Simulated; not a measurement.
A set of 12 reactions (ligand exchange), with CCSD(T)/CBS values in kJ/mol:

```
                                                                                 reaction      ΔE
                `[SiH3]O[SiH2][SiH3]` + `CN[SiH3]` → `CN([SiH3])[SiH3]` + `[SiH3]O[SiH3]`   -60.1
`C=CC[Te][Hf]([Cl])([Cl])[Cl]` + `CC(C)N` → `CC(C)[NH][Hf]([Cl])([Cl])[Cl]` + `C=CC[TeH]`    41.4
                 `F[CH]([SiH3])[AlH][SiH3]` + `BNC` → `BN(C)[SiH3]` + `F[CH2][AlH][SiH3]`   -42.8
        `N[SiH2][S][GeH3]` + `[NH2][GeH2][NH2]` → `N[SiH2][NH][GeH2][NH2]` + `[SH][GeH3]`    -2.3
                                              `CC(F)BF` + `O[SiH3]` → `FBO[SiH3]` + `CCF`  -157.8
                       `[CH3][AlH][BH]O` + `[NH2][GaH2]` → `OB[NH][GaH2]` + `[CH3][AlH2]`  -144.9
                               `F[SiH]([SiH3])O[SiH3]` + HCl → `F[SiH](Cl)O[SiH3]` + SiH₄  -123.5
                              `COB(F)O[SiH3]` + `OB(Cl)Cl` → `[SiH3]OB(Cl)Cl` + `COB(O)F`     0.7
             `F[CH]([SiH3])[AlH][SiH3]` + `[SiH3]S` → `[SiH3][AlH][S][SiH3]` + `FC[SiH3]`  -140.5
                                                `B[SiH](C)CC` + H–F → `CC[SiH](C)F` + BH₃  -165.6
                                    `BC(F)(F)F` + `B1N[SiH2]1` → `BN1B[SiH2]1` + `FC(F)F`  -110.4
  `CC(C)[NH][Ge]([Cl])([Cl])[NH]C(C)C` + HCl → `CC(C)[NH][Ge]([Cl])([Cl])[Cl]` + `CC(C)N`   -33.1
```

Gas-phase electronic energies from the program, PBE0-D4/def2-TZVP geometries. CBS: MP2 limit from def2 TZ/QZ plus the TZ coupled-cluster correction, frozen cores. This one scheme is used for every species. DFT in def2-TZVPP. B3LYP here is the variant with VWN-RPA as its local correlation; programs differ in this. def2 core potentials past Kr. For Ga, Ge, Hf, Te outer-core shells are correlated without core-valence functions, which leaves a few kJ/mol of doubt a bond. Scalar relativity is left out up to krypton. One conformer a species, not always the lowest. Close contacts that the SMILES don't draw, and that count in the energies: Ga···O 2.21 Å in `OB[NH][GaH2]`.

Give the mean, mean absolute and largest difference (level minus CCSD(T)/CBS, kJ/mol) for: r2SCAN-D4, B3LYP-D4, ωB97X-V, ωB97M-V, PBE, r2SCAN, PBE0, B3LYP, CCSD/def2-TZVPP, CCSD(T)/def2-TZVPP, HF/def2-QZVPP, MP2/def2-QZVPP, SCS-MP2/def2-QZVPP, CCSD/CBS(def2). (Best estimate.)

The calculation gave: 
```
             level   mean  mean absolute  largest
         r2SCAN-D4    0.4            4.1      9.3
          B3LYP-D4   -1.4            4.1    -15.7
           ωB97X-V   -0.5            3.9    -13.3
           ωB97M-V   -2.0            4.1     -8.1
               PBE    7.3           11.9     24.9
            r2SCAN   -0.1            4.7    -13.1
              PBE0    3.2            7.0     18.1
             B3LYP   -3.3            7.6    -27.7
   CCSD/def2-TZVPP   -3.0            3.5    -11.2
CCSD(T)/def2-TZVPP   -1.1            2.1     -5.1
     HF/def2-QZVPP  -15.4           15.9    -35.2
    MP2/def2-QZVPP   -3.3            6.4     17.0
SCS-MP2/def2-QZVPP   -5.2            5.4    -12.1
    CCSD/CBS(def2)   -1.9            2.0     -8.4
```

The largest T1 diagnostic in the set is 0.014, for `C=CC[Te][Hf]([Cl])([Cl])[Cl]` (customary mark 0.02).

CCSD(T)/CBS is a level of theory with its own doubt, and the functionals carry their triple-zeta basis error, so these figures describe this set and don't rank the functionals.

Wall times of runs on species here (2 to 27 atoms): PBE0-D4/def2-TZVPP single point (45 runs), 0.15 to 11 s each on 2 to 11 threads, plus one NVIDIA H100 GPU for 5 of the runs; B3LYP-D4/def2-TZVPP single point (45 runs), 0.25 to 15 s each on 2 to 11 threads, plus one NVIDIA H100 GPU for 5 of the runs; B97M-V/def2-TZVPP single point (41 runs), 0.45 to 20 s each on 2 to 11 threads, plus one NVIDIA H100 GPU for 4 of the runs; CCSD(T)/def2-QZVPP single point (8 runs), 0.75 s to 6.2 min each on 2 to 4 threads, plus one NVIDIA H100 GPU for one of the runs; PBE0-D4/def2-TZVP relaxation (45 runs), 0.65 s to 4.4 min each on 2 to 11 threads, plus one NVIDIA H100 GPU for 5 of the runs; PBE0-D4/def2-TZVP vibrational analysis (40 runs), 1.2 s to 6.7 min each on 2 to 5 threads, plus one NVIDIA H100 GPU for 3 of the runs. They ran on various AMD EPYC, Arm Neoverse and Intel Xeon processors (where recorded). Some hosts and some GPUs were shared, and the program was a development build.
